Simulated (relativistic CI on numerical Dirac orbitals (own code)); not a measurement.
**Radial parameters of Ac³⁰⁺**

Computed by Dirac-Coulomb-Breit CI, orbitals from a KLI potential per configuration, a model potential for QED, unscaled Slater integrals (own radial code, finite nucleus).

Slater integrals F^k, G^k are unscaled and averaged over j, outside the closed core [Ar] 3d10; ζ comes from projecting the Hamiltonian with its Breit term on Σ l·s of the shell.

- 4s²4p⁶4d¹⁰4f¹³: ζ(4f) = 21101 cm⁻¹; <r>(4f) = 0.3565, <r^2>(4f) = 0.1468 (bohr units).
- 4s²4p⁶4d¹⁰4f¹²5s: F^2(4f,4f) = 293430, F^4(4f,4f) = 190440, F^6(4f,4f) = 138990, ζ(4f) = 21510, G^3(4f,5s) = 42787 cm⁻¹; <r>(4f) = 0.3539, <r^2>(4f) = 0.1446, <r>(5s) = 0.6361, <r^2>(5s) = 0.4508 (bohr units).
- 4s²4p⁶4d⁹4f¹⁴: ζ(4d) = 119010 cm⁻¹; <r>(4d) = 0.3663, <r^2>(4d) = 0.1539 (bohr units).

Averages of the first 10 configurations, taken without configuration mixing, which lowers the lowest level and can move excited configurations by several eV; other configurations of the list can lie among them:

| Configuration | Parity | States | Average energy above the lowest level (eV) |
| --- | --- | --- | --- |
| 4s²4p⁶4d¹⁰4f¹³ | odd | 14 | 4.0 |
| 4s²4p⁶4d¹⁰4f¹²5s | even | 182 | 144.7 |
| 4s²4p⁶4d⁹4f¹⁴ | even | 10 | 350.0 |
| 4s²4p⁶4d¹⁰4f¹¹5s² | odd | 364 | 297.2 |
| 4s²4p⁶4d¹⁰4f¹²5p | odd | 546 | 249.4 |
| 4s²4p⁶4d¹⁰4f¹¹5s5p | even | 4368 | 398.6 |
| 4s²4p⁶4d¹⁰4f¹¹5p² | odd | 5460 | 506.8 |
| 4s²4p⁶4d¹⁰4f¹²5d | even | 910 | 376.7 |
| 4s²4p⁶4d¹⁰4f¹¹5s5d | odd | 7280 | 528.9 |
| 4s²4p⁵4d¹⁰4f¹⁴ | odd | 6 | 685.4 |

The run behind this took 3.2 s on one thread (processor not recorded).
